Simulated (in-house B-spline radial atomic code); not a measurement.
Whole-atom quantities along the 25-electron series, configuration [Ar] 3d7. Breit and QED terms are first order and not part of the total energy; the density at the nucleus is averaged over the nuclear charge. Computed with an all-electron radial atomic-structure program (B-spline basis): Dirac-Hartree-Fock, average of the configuration, finite nuclei.

```json
{"ion": "Bk72+", "Z": "97", "E/Z² (Eh)": "-2.843", "Σ<r²> (bohr²)": "0.31385", "n(0)/Z³ (bohr⁻³)": "8.8829", "Lamb diamagnetic shielding (ppm)": "11825", "repulsion over attraction": "0.04705", "Breit energy (eV)": "1077.05", "self-energy (eV)": "1150.08", "vacuum polarisation (eV)": "-295.52", "Dirac less non-relativistic energy (Eh)": "-2959.34"}
{"ion": "Cf73+", "Z": "98", "E/Z² (Eh)": "-2.8552", "Σ<r²> (bohr²)": "0.30548", "n(0)/Z³ (bohr⁻³)": "9.3352", "Lamb diamagnetic shielding (ppm)": "12043.4", "repulsion over attraction": "0.046392", "Breit energy (eV)": "1117.29", "self-energy (eV)": "1204.52", "vacuum polarisation (eV)": "-314.72", "Dirac less non-relativistic energy (Eh)": "-3109.82"}
{"ion": "Es74+", "Z": "99", "E/Z² (Eh)": "-2.8677", "Σ<r²> (bohr²)": "0.29739", "n(0)/Z³ (bohr⁻³)": "9.8396", "Lamb diamagnetic shielding (ppm)": "12267.4", "repulsion over attraction": "0.045739", "Breit energy (eV)": "1158.83", "self-energy (eV)": "1261.39", "vacuum polarisation (eV)": "-335.31", "Dirac less non-relativistic energy (Eh)": "-3267.22"}
{"ion": "Fm75+", "Z": "100", "E/Z² (Eh)": "-2.8803", "Σ<r²> (bohr²)": "0.28958", "n(0)/Z³ (bohr⁻³)": "10.344", "Lamb diamagnetic shielding (ppm)": "12496.4", "repulsion over attraction": "0.045094", "Breit energy (eV)": "1201.65", "self-energy (eV)": "1320.86", "vacuum polarisation (eV)": "-357.15", "Dirac less non-relativistic energy (Eh)": "-3431.44"}
{"ion": "Md76+", "Z": "101", "E/Z² (Eh)": "-2.8932", "Σ<r²> (bohr²)": "0.28202", "n(0)/Z³ (bohr⁻³)": "10.916", "Lamb diamagnetic shielding (ppm)": "12731.6", "repulsion over attraction": "0.044454", "Breit energy (eV)": "1245.86", "self-energy (eV)": "1383.11", "vacuum polarisation (eV)": "-380.63", "Dirac less non-relativistic energy (Eh)": "-3603.28"}
{"ion": "No77+", "Z": "102", "E/Z² (Eh)": "-2.9063", "Σ<r²> (bohr²)": "0.27472", "n(0)/Z³ (bohr⁻³)": "11.528", "Lamb diamagnetic shielding (ppm)": "12973", "repulsion over attraction": "0.04382", "Breit energy (eV)": "1291.49", "self-energy (eV)": "1448.31", "vacuum polarisation (eV)": "-405.73", "Dirac less non-relativistic energy (Eh)": "-3782.84"}
{"ion": "Lr78+", "Z": "103", "E/Z² (Eh)": "-2.9196", "Σ<r²> (bohr²)": "0.26766", "n(0)/Z³ (bohr⁻³)": "12.119", "Lamb diamagnetic shielding (ppm)": "13220", "repulsion over attraction": "0.043193", "Breit energy (eV)": "1338.53", "self-energy (eV)": "1516.65", "vacuum polarisation (eV)": "-432.3", "Dirac less non-relativistic energy (Eh)": "-3969.97"}
{"ion": "Rf79+", "Z": "104", "E/Z² (Eh)": "-2.9332", "Σ<r²> (bohr²)": "0.26082", "n(0)/Z³ (bohr⁻³)": "12.813", "Lamb diamagnetic shielding (ppm)": "13474.6", "repulsion over attraction": "0.04257", "Breit energy (eV)": "1387.15", "self-energy (eV)": "1588.42", "vacuum polarisation (eV)": "-461.01", "Dirac less non-relativistic energy (Eh)": "-4166"}
{"ion": "Db80+", "Z": "105", "E/Z² (Eh)": "-2.947", "Σ<r²> (bohr²)": "0.2542", "n(0)/Z³ (bohr⁻³)": "13.557", "Lamb diamagnetic shielding (ppm)": "13736.5", "repulsion over attraction": "0.041952", "Breit energy (eV)": "1437.36", "self-energy (eV)": "1663.9", "vacuum polarisation (eV)": "-491.75", "Dirac less non-relativistic energy (Eh)": "-4370.86"}
{"ion": "Sg81+", "Z": "106", "E/Z² (Eh)": "-2.9612", "Σ<r²> (bohr²)": "0.24779", "n(0)/Z³ (bohr⁻³)": "14.353", "Lamb diamagnetic shielding (ppm)": "14005.9", "repulsion over attraction": "0.041338", "Breit energy (eV)": "1489.23", "self-energy (eV)": "1743.41", "vacuum polarisation (eV)": "-524.68", "Dirac less non-relativistic energy (Eh)": "-4584.97"}
{"ion": "Bh82+", "Z": "107", "E/Z² (Eh)": "-2.9756", "Σ<r²> (bohr²)": "0.24157", "n(0)/Z³ (bohr⁻³)": "15.206", "Lamb diamagnetic shielding (ppm)": "14283.4", "repulsion over attraction": "0.040728", "Breit energy (eV)": "1542.82", "self-energy (eV)": "1827.26", "vacuum polarisation (eV)": "-559.98", "Dirac less non-relativistic energy (Eh)": "-4808.76"}
{"ion": "Hs83+", "Z": "108", "E/Z² (Eh)": "-2.9904", "Σ<r²> (bohr²)": "0.23555", "n(0)/Z³ (bohr⁻³)": "16.152", "Lamb diamagnetic shielding (ppm)": "14569.9", "repulsion over attraction": "0.040121", "Breit energy (eV)": "1598.26", "self-energy (eV)": "1914.64", "vacuum polarisation (eV)": "-598.02", "Dirac less non-relativistic energy (Eh)": "-5042.96"}
```

(1) With what power of Z does the column «vacuum polarisation (eV)» change over this range?

## Answers

(1) A fit of the logarithm of its size against log Z from Z = 97 to 108 has slope 6.56.

Timing: 24 timed runs behind this needed 0.03 to 0.86 s of wall time each (median 0.2 s), on one thread (processor not recorded).
